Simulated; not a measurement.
The nuclear charge of the fermium ion Fm2+ is varied continuously with 98 electrons held in [Rn] 5f12. Calculated with a radial shooting solver on a logarithmic mesh with Libxc functionals: Dirac Kohn-Sham, PBE, spin-unpolarised, spherical densities, point nucleus; open shells fill j = l - 1/2 first. By the Hellmann-Feynman theorem dE/dZ = E(electron-nucleus)/Z, the electronic potential at the nucleus.

Z       E (hartree)  E(electron-nucleus)/Z (hartree)   HOMO  e(HOMO) (eV)  <r> HOMO (bohr)
99      -34006.8526                         -906.724  5f7/2        -5.488            1.271
99.25   -34234.0917                         -911.190  5f7/2        -8.398            1.227
99.5    -34462.4493                         -915.674  5f7/2       -11.565            1.192
99.75   -34691.9302                         -920.177  5f7/2       -14.945            1.162
100     -34922.5395                         -924.701  5f7/2       -18.510            1.136
100.25  -35154.2826                         -929.247  5f7/2       -22.242            1.112
100.5   -35387.1652                         -933.817  5f7/2       -26.128            1.091
100.75  -35621.1932                         -938.410  5f7/2       -30.159            1.071
101     -35856.3725                         -943.028  5f7/2       -34.325            1.053

The central difference of E at Z = 100 is -924.705 hartree, to compare with the third column; the second derivative is -18.1 hartree.

Timing: 9 timed runs behind this needed 0.18 to 0.27 s of wall time each (median 0.19 s), on one thread (processor not recorded).
